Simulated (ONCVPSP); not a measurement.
**thorium (Th): one change to an ONCV potential, before and after**

```json
{
  "Element": "thorium (Th)",
  "Generator": "ONCVPSP 4.0.1",
  "Type": "optimised norm-conserving Vanderbilt (ONCV)",
  "Functional": "PBE",
  "Relativity": "scalar-relativistic",
  "Frozen core": "[Xe] 4f14 5d10",
  "Valence charge": "12",
  "Reference configuration": "6s2 6p6 6d2.5 7s1.5",
  "Partial waves": "6s+7s: rc 2.55 bohr, ncon 4, nbas 8, qcut 5.7 1/bohr, 2 projectors; 6p: rc 2.45 bohr, ncon 3, nbas 7, qcut 6.2 1/bohr, 2 projectors, debl 1.8 Ha; 6d: rc 3.90 bohr, ncon 4, nbas 8, qcut 4.9 1/bohr, 2 projectors, debl 2.1 Ha; f scattering state at 0.07 Ha: rc 3.40 bohr, ncon 4, nbas 8, qcut 3.6 1/bohr, 3 projectors, debl 2.8 Ha",
  "Local potential": "polynomial inside 2.25 bohr (lpopt 5, dvloc0 2 Ha)",
  "Core correction": "polynomial model core, fcfact 0.45"
}
```

In the f channel the program set the typed energies aside and used -0.121, 2.679, 5.479 Ha.

All-electron outer shells of the reference configuration (PBE, scalar-relativistic, ld1.x):

```csv
shell,level (eV),outermost node (bohr),outermost maximum (bohr)
6s,-45.35,0.81,1.42
6p,-22.85,0.93,1.67
7s,-4.21,1.82,3.53
6d,-2.79,1.13,2.43
```

Change: d: qcut 6.7.

Cutoffs: the cutoffs (Ha) at which the residual kinetic energy of the hardest occupied pseudo-wave falls to 1 and 0.1 mHa per electron; they do not see the model core or the augmentation charge, which bear on the density cutoff. Errors are all-electron minus pseudo energies relative to the spin-unpolarised reference configuration.

Task: How do hardness, ghosts and transferability respond?

Result: The potential gets neither clearly harder nor softer (12 Ha and 14 Ha → 12 Ha and 14 Ha); both files keep a bound ghost (f); the lowest positive-energy flag moves from none to d at 54.9 eV; of the 4 tests that both files solve, the error grows in 3 and shrinks in 0 by more than 15 % and 0.3 meV (median size 3.4 → 11.1 meV); the range in which the d phases agree narrows (upper end 2.6 → 0.2).

```csv
quantity,base,changed
"cutoff, loose",12 Ha,12 Ha
"cutoff, tight",14 Ha,14 Ha
loose cutoff by channel,"s 9.8 Ha, p 12 Ha, d 4.8 Ha","s 9.8 Ha, p 12 Ha, d 8.1 Ha"
bound ghosts,f,f
GHOST(+) flags under 300 eV,none,d at 54.9 eV
"error for 6s2 6p6 6d2 7s2, meV [ΔE -0.69 eV]",-0.2,+1.2
"error for 6s2 6p6 6d2 7s1, meV [ΔE 6.20 eV]",-0.6,+5.4
"error for 6s2 6p6 6d2 7s0, meV [ΔE 18.38 eV]",-6.3,+17
"error for 6s1 6p6 6d2 7s2, meV [ΔE 50.15 eV]",-166,-164
s: phases at 2.59 bohr within 0.05 rad from the reference energy up to (Ha; the scan ends near 5),4.2,4.2
p: phases at 2.49 bohr within 0.05 rad from the reference energy up to (Ha; the scan ends near 5),to the end of the scan,to the end of the scan
d: phases at 3.96 bohr within 0.05 rad from the reference energy up to (Ha; the scan ends near 5),2.6,0.2
f: phases at 3.45 bohr within 0.05 rad from the reference energy up to (Ha; the scan ends near 5),-0.1,-0.1
"rms error of d²Exc/dni dnj with the model core, mHa",0.94,0.90
```

Base: The cutoffs count occupied waves only; projector 3 of the f channel, the hardest unoccupied one, needs 43 Ha at the loose tolerance. Changed file: The cutoffs count occupied waves only; projector 3 of the f channel, the hardest unoccupied one, needs 43 Ha at the loose tolerance. A true bound ghost makes a file unfit for plane-wave use even where its test errors are small: the radial tests pick states by their node count and pass the ghost by.

Of two timed runs behind this, the shorter needed 5.2 s of wall time and the longer 5.3 s, on one thread (processor not recorded).
